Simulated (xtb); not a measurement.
H$_{2}$Cl$_{3}$NTi, charge -1, doublet, at a GFN2-xTB geometry (such geometries of metal compounds can be far from the true shape) (the multiplicity is a formal guess).

xtb was given this input:
```
$ xtb mol.xyz --gfn 1 --chrg -1 --uhf 1 --gbsa thf --json

# file mol.xyz
7

Ti    -0.15288169    -0.24068994    -0.02732358
Cl     1.91035049    -0.29612671    -0.87734476
Cl     0.11854514     0.21846428     2.13778267
Cl    -1.19203690     1.40776354    -1.11091908
N     -1.13394003    -1.81277230    -0.20506932
H     -0.84108855    -2.68133374    -0.65358968
H     -2.08453266    -1.94580049     0.14837338
```

### Question
What does this run give for the total energy, partial charges in atom order?

### Answer

```yaml
total_energy: -18.8363 Eh
partial_charges_in_atom_order: Ti1 0.42, Cl2 -0.43, Cl3 -0.43, Cl4 -0.43, N5 -0.60, H6 0.23, H7 0.23
```
